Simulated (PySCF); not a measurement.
C2H6HfO3

C2H6HfO3 is a small molecule, neutral, singlet. The structure, one conformer, was relaxed in the gas phase by PBE0-D3(BJ)/def2-SVP. No frequency run checks that it is a minimum.

SMILES: C=[CH][Hf]([OH])([OH])[OH]

```tsv
atom	x (Å)	y (Å)	z (Å)
O1	0.774	-1.204	-1.507
Hf2	0.135	0.465	-0.778
O3	1.437	1.888	-0.765
O4	-1.558	1.024	-1.511
C5	-0.285	-0.001	1.358
C6	-0.244	-1.255	1.840
H7	1.205	-1.919	-1.968
H8	2.000	2.649	-0.884
H9	-2.398	1.160	-1.942
H10	-0.569	0.779	2.084
H11	0.023	-2.112	1.206
H12	-0.482	-1.502	2.885
```

Shieldings: GIAO PBE0/pcSseg-1, def2-SVP on Hf; none for Hf. Shifts are against computed references at the same level: C TMS (σ 184.4 ppm), H TMS (σ 31.27 ppm). Core levels by delta-SCF with SCAN, pcX-2 on the ionised atom and pcseg-1 elsewhere (x2c-SVPall past Kr), spin-free X2C; from the vacuum level, for chosen atoms.

Q: Give the shieldings and core levels atom by atom.

A: 
| atoms | bonded to | σ (ppm) | δ (ppm) | core level (eV) |
| --- | --- | --- | --- | --- |
| O1 | 1 Hf + 1 H | 166.8 | - | 1s 537.66 |
| O3 | 1 Hf + 1 H | 165.4 | - | 1s 537.56 |
| O4 | 1 Hf + 1 H | 163.4 | - | 1s 537.53 |
| C5 | 1 C + 1 Hf + 1 H | 8.1 | 176.3 | 1s 289.07 |
| C6 | 1 C + 2 H | 36.3 | 148.1 | 1s 289.84 |
| H7 | 1 O | 28.86 | 2.40 | - |
| H8 | 1 O | 28.71 | 2.55 | - |
| H9 | 1 O | 28.67 | 2.60 | - |
| H10 | 1 C | 24.03 | 7.23 | - |
| H11 | 1 C | 24.83 | 6.44 | - |
| H12 | 1 C | 24.70 | 6.57 | - |

Values are those of this one static structure; atoms that internal rotation interchanges would show their mean in an NMR spectrum.

The core-hole states of C5, C6 are spin-contaminated (⟨S²⟩ 0.83, 0.80 against 0.75 for a pure doublet), so those values and differences from them are less sure.

Q: By CAM-B3LYP/def2-SVPD (TDDFT singlets, Tamm-Dancoff triplets, ionisation by delta-SCF), where does absorption start, and what does vertical ionisation take?

A: The first singlet with intensity lies at 6.34 eV (f 0.075); what lies below it is dark. The lowest singlet lies at 5.30 eV (f 0.001), the strongest of the first 6 at 6.65 eV (f 0.213), the lowest triplet at 4.03 eV; vertical ionisation takes 9.47 eV.

The geometry optimisation stopped short of its threshold. Shieldings and excitations lack spin-orbit coupling, which matters at and next to atoms heavier than Zn. Atoms past Kr carry effective core potentials, except in core-level runs.
